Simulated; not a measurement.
Two members of one family (Series GeH2MeX), computed with an electronic-structure code in the gas phase. The two geometries come from different levels. Binding counts from free atoms in the multiplicity of their measured ground term, without zero-point energy. A dash marks a value that wasn't run or was left out as unsound. The structures are stationary points that may keep the symmetry of their start.

First: GeH2Me(OMe) (singlet, charge 0, PBE-D4/def2-SVP geometry).

| atom | x (Å) | y (Å) | z (Å) |
| --- | --- | --- | --- |
| Ge1 | -0.601 | 0.462 | -0.109 |
| H2 | -1.937 | -0.195 | 0.362 |
| H3 | -0.418 | 1.838 | 0.603 |
| C4 | -0.474 | 0.596 | -2.051 |
| H5 | -1.290 | 1.230 | -2.449 |
| H6 | -0.550 | -0.412 | -2.502 |
| H7 | 0.498 | 1.042 | -2.335 |
| O8 | 0.769 | -0.617 | 0.368 |
| C9 | 0.950 | -0.913 | 1.735 |
| H10 | 1.146 | -0.005 | 2.357 |
| H11 | 1.832 | -1.581 | 1.836 |
| H12 | 0.075 | -1.444 | 2.186 |

```json
{"level": "PBE-D4/def2-SVP", "HOMO (eV)": "-5.82", "LUMO (eV)": "0.05", "gap (eV)": "5.87", "vertical IE (eV)": "–", "vertical triplet (eV)": "–", "binding per atom (eV)": "3.67"}
{"level": "PBE-D4/def2-TZVP", "HOMO (eV)": "-6.02", "LUMO (eV)": "-0.22", "gap (eV)": "5.79", "vertical IE (eV)": "9.44", "vertical triplet (eV)": "5.92", "binding per atom (eV)": "3.65"}
{"level": "r2SCAN-D4/def2-TZVP", "HOMO (eV)": "-6.34", "LUMO (eV)": "0.14", "gap (eV)": "6.48", "vertical IE (eV)": "9.54", "vertical triplet (eV)": "6.13", "binding per atom (eV)": "3.62"}
{"level": "r2SCAN0-D4/def2-TZVP", "HOMO (eV)": "-7.81", "LUMO (eV)": "0.87", "gap (eV)": "8.68", "vertical IE (eV)": "–", "vertical triplet (eV)": "–", "binding per atom (eV)": "3.58"}
{"level": "BHLYP-D4/def2-TZVP", "HOMO (eV)": "-9.09", "LUMO (eV)": "1.45", "gap (eV)": "10.54", "vertical IE (eV)": "–", "vertical triplet (eV)": "–", "binding per atom (eV)": "3.52"}
```

Second: GeH2Me(NHMe) (singlet, charge 0, PBE0-D4/def2-SVP geometry).

| atom | x (Å) | y (Å) | z (Å) |
| --- | --- | --- | --- |
| Ge1 | -0.676 | -0.349 | 0.441 |
| H2 | -1.627 | -1.105 | -0.511 |
| H3 | -0.323 | -1.296 | 1.622 |
| C4 | -1.473 | 1.292 | 1.119 |
| H5 | -2.386 | 1.069 | 1.691 |
| H6 | -1.732 | 1.959 | 0.284 |
| H7 | -0.772 | 1.816 | 1.785 |
| N8 | 0.783 | 0.127 | -0.569 |
| C9 | 1.553 | -0.873 | -1.269 |
| H10 | 1.371 | 0.828 | -0.126 |
| H11 | 2.179 | -1.526 | -0.623 |
| H12 | 0.878 | -1.535 | -1.835 |
| H13 | 2.225 | -0.405 | -2.009 |

**Question.** What does the change do? Estimate second minus first.

**Answer.** 
```csv
level,Δ HOMO (eV),Δ LUMO (eV),Δ gap (eV),Δ vertical IE (eV),Δ vertical triplet (eV),Δ binding per atom (eV)
PBE-D4/def2-SVP,0.96,0.47,-0.49,–,–,-0.07
PBE-D4/def2-TZVP,0.94,0.33,-0.61,-1.04,-0.71,-0.07
r2SCAN-D4/def2-TZVP,1.00,0.44,-0.56,-1.15,-0.84,-0.08
r2SCAN0-D4/def2-TZVP,1.17,0.37,-0.80,–,–,-0.07
BHLYP-D4/def2-TZVP,1.32,0.20,-1.12,–,–,-0.05
```

Timing: 22 timed runs behind this (inputs of 12 to 13 atoms) needed 1.1 to 12 s of wall time each (median 3.9 s), on 4 threads of Arm Neoverse V1. Among them: PBE-D4/def2-SVP single point (2 runs, 12 to 13 atoms), 1.1 s each; BHLYP-D4/def2-TZVP single point (2 runs, 12 to 13 atoms), 2.5 to 2.6 s each; PBE-D4/def2-TZVP single point (6 runs, 12 to 13 atoms), 1.7 to 3.9 s each; r2SCAN0-D4/def2-TZVP single point (2 runs, 12 to 13 atoms), 4 to 4.1 s each; r2SCAN-D4/def2-TZVP single point (6 runs, 12 to 13 atoms), 3.8 to 9 s each; PBE0-D4/def2-SVP relaxation (13 atoms), 12 s. Launch command: `dft run in.yaml --threads 4 --pin off --events-out ev --progress --plain --max-ram 3916MiB`. Each time covers all that its run computed. The hosts were shared, and the program was a development build.
